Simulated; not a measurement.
Gas-phase electronic energies from the program, PBE0-D4/def2-TZVP geometries. CCSD(T)/CBS adds triple-zeta CCSD(T) − MP2 to the extrapolated MP2 energy (def2 sets, frozen cores). DFT in def2-TZVPP. B3LYP here is the variant with VWN-RPA as its local correlation; programs differ in this. Each species was taken in one conformer, which may not be the lowest. Close contacts that the SMILES don't draw, and that count in the energies: H···Al 1.86 Å in `N[SiH2]B[CH2][AlH2]`.

Reaction (cleavage of the Si–B bond): `N[SiH2]B[CH2][AlH2]` + `N[SiH](N)Cl` → `N[SiH2]N[SiH](N)Cl` + `B[CH2][AlH2]`

```csv
level,ΔE (kJ/mol)
B3LYP-D4,-70.8
ωB97M-V,-64.3
PBE0,-44.3
HF/def2-QZVPP,-110.4
```

Task: What does CCSD(T)/CBS give? (An estimate is asked.)

Result: Computed: -63.8 kJ/mol. The listed levels differ from it by -7.0, -0.5, 19.5, -46.6 kJ/mol.

Largest T1 diagnostic among the species: 0.013.

From PBE to PBE0 (25 % exact exchange), in def2-TZVPP and without D4, ΔE moves by −10.7 kJ/mol. In def2-TZVPP, CCSD(T) changes the Hartree–Fock value by +44.6 kJ/mol (the triples alone add +6.8 kJ/mol) and MP2 changes it by +38.4 kJ/mol.

CCSD(T)/CBS has its own doubt, a few kJ/mol and more with outer-core shells, so smaller differences from it don't rank the levels.

Wall-clock times of runs on species here: PBE0-D4/def2-TZVP vibrational analysis (2 runs), 62 s to 2.4 min each. They ran on 2 threads of Arm Neoverse V2 (where recorded). Some shared hosts; development build.
